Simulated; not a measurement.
A set of 12 reactions (substitution), with CCSD(T)/CBS values in kJ/mol:

```
                                                                                                  reaction     ΔE
                                                                         `OC(Cl)I` + HCl → `OC(Cl)Cl` + HI   11.0
                                                                     `CCCCCS` + `CNCS` → `CNCSC` + `CCCCS`   -4.1
                                                                      `CBC(Cl)Br` + H–F → `CBC(F)Cl` + HBr   37.4
                                                                      `COC(C)=N` + NH₃ → `CC(=N)N` + CH₃OH   21.1
                          `C=CN(CC)C(C)(C)C` + `[OH][Ga]([F])[Cl]` → `CC(C)(C)[O][Ga]([F])[Cl]` + `C=CNCC`    0.2
                                        `[OH][GeH2][CH2][SiH](O)F` + NH₃ → `N[CH2][GeH2][OH]` + `O[SiH2]F`  134.0
`C[O][GeH]([CH3])[SeH]` + `O[Si@@H](Cl)[Si@@H](O)Cl` → `CO[Si@H](Cl)[Si@H](O)Cl` + `[CH3][GeH]([OH])[SeH]`   -6.1
                                       `CC(N)([SiH3])S` + `C=C1N[SiH2]1` → `C=C1[SiH2]N1C` + `NC([SiH3])S`   32.0
                                                 `C=[CH][In]([F])[F]` + `BNC` → `BN(C)C=C` + `[F][InH][F]`   19.3
                                                                         `BSC(O)O` + H–F → `OC(O)F` + `BS`  -12.2
                                                `CN[SiH2]F` + `[SH][Ge][Cl]` → `C[S][Ge][Cl]` + `N[SiH2]F`  -33.0
                                                                           `CCCCCS` + H₂S → `SCCCS` + `CC`   10.0
```

Isolated molecules relaxed with PBE0-D4/def2-TZVP; ΔE leaves out vibrations. CCSD(T)/CBS adds triple-zeta CCSD(T) − MP2 to the extrapolated MP2 energy (def2 sets, frozen cores). This one scheme is used for every species. DFT in def2-TZVPP. def2 core potentials past Kr. For Br, Ga, Ge, I, In, Se outer-core shells are correlated without core-valence functions, which leaves a few kJ/mol of doubt a bond. Scalar relativity is left out up to krypton. One conformer a species, not always the lowest. Close contacts that the SMILES don't draw, and that count in the energies: Br···B 2.46 Å in `CBC(Cl)Br`; Cl···B 2.39 Å in `CBC(F)Cl`.

Q: Give the mean, mean absolute and largest difference (level minus CCSD(T)/CBS, kJ/mol) for: PBE-D4, ωB97X-V, ωB97M-V, B2PLYP, PBE, PBE0, MP2/def2-TZVPP, SCS-MP2/def2-TZVPP, CCSD/def2-TZVPP, HF/def2-QZVPP, SCS-MP2/def2-QZVPP, HF/CBS(def2), MP2/CBS(def2), CCSD/CBS(def2). (Best estimate.)

A: the program gave:
| level | mean | mean absolute | largest |
| --- | --- | --- | --- |
| PBE-D4 | -4.2 | 4.3 | -11.7 |
| ωB97X-V | -5.9 | 6.9 | -21.8 |
| ωB97M-V | -4.0 | 4.8 | -17.8 |
| B2PLYP | -6.0 | 6.5 | -15.4 |
| PBE | -7.3 | 7.5 | -17.8 |
| PBE0 | -7.1 | 7.6 | -16.5 |
| MP2/def2-TZVPP | 2.1 | 2.5 | 11.5 |
| SCS-MP2/def2-TZVPP | -1.5 | 2.6 | -8.5 |
| CCSD/def2-TZVPP | -2.8 | 5.1 | -15.4 |
| HF/def2-QZVPP | -14.7 | 17.0 | -42.6 |
| SCS-MP2/def2-QZVPP | -0.9 | 2.0 | -6.3 |
| HF/CBS(def2) | -14.7 | 17.0 | -42.5 |
| MP2/CBS(def2) | 3.2 | 4.8 | 15.6 |
| CCSD/CBS(def2) | -1.7 | 2.6 | -6.1 |

The largest T1 diagnostic in the set is 0.017, for `[F][InH][F]` (customary mark 0.02).

CCSD(T)/CBS is a level of theory with its own doubt, and the functionals carry their triple-zeta basis error, so these figures describe this set and don't rank the functionals.

Wall-clock times of runs on species here (2 to 26 atoms): PBE0-D4/def2-TZVPP single point (45 runs), 0.15 to 15 s each on 2 to 4 threads, plus one NVIDIA H100 GPU for 8 of the runs; B97M-V/def2-TZVPP single point (32 runs), 0.45 to 17 s each on 2 to 4 threads, plus one NVIDIA H100 GPU for 3 of the runs; wB97M-V/def2-TZVPP single point (45 runs), 0.55 to 23 s each on 2 to 4 threads, plus one NVIDIA H100 GPU for 8 of the runs; CCSD(T)/def2-QZVPP single point (9 runs), 0.75 s to 4.8 min each on 2 threads; PBE0-D4/def2-TZVP relaxation (45 runs), 0.6 s to 1.8 min each on 2 to 4 threads, plus one NVIDIA H100 GPU for 8 of the runs; PBE0-D4/def2-TZVP vibrational analysis (29 runs), 1.2 s to 4.7 min each on 2 to 4 threads. They ran on various AMD EPYC, Arm Neoverse and Intel Xeon processors (where recorded). Some hosts and some GPUs were shared, so the times are rough. The program was a development build.
